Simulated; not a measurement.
Exchange energies: the exact (Fock) value of the Kohn-Sham orbitals and density-functional approximations, in hartree. Species: Nd19+ [Kr] 4d5; Be [He] 2s2; Rg [Rn] 5f14 6d10 7s1; Rf3+ [Rn] 5f14 7s1; Hg [Hg]. Method: non-relativistic Kohn-Sham, exchange-only B88, spin-polarised, spherical densities, point nucleus; computed with a radial shooting solver on a logarithmic mesh with Libxc functionals. Every spin shell is full or empty, so the densities are truly spherical. Functionals are evaluated on that one density, not self-consistently.

functional     Nd19+        Be        Rg      Rf3+        Hg
exact       -195.364  -2.65577  -586.847  -527.256  -345.000
LDA          -185.93   -2.3064   -567.52   -509.59   -331.99
PBE          -194.43   -2.6302   -584.79   -525.63   -343.92
PBEsol       -190.93   -2.5132   -577.49   -518.86   -338.90
OPTX         -197.96   -2.6573   -600.01   -538.98   -351.63
AM05         -186.64   -2.3817   -568.36   -510.40   -332.66
SOGGA        -190.90   -2.5093   -577.46   -518.83   -338.88
APBE         -195.83   -2.6726   -587.76   -528.38   -345.95
r2SCAN       -195.07   -2.6499   -585.26   -526.07   -344.46
Tao-Mo       -193.70   -2.6731   -581.90   -523.01   -342.21
TASK         -191.21   -2.6013   -577.35   -518.70   -338.77

Cost: 5 timed runs behind this took 0.09 to 0.39 s of wall time each (median 0.33 s), on one thread (processor not recorded).
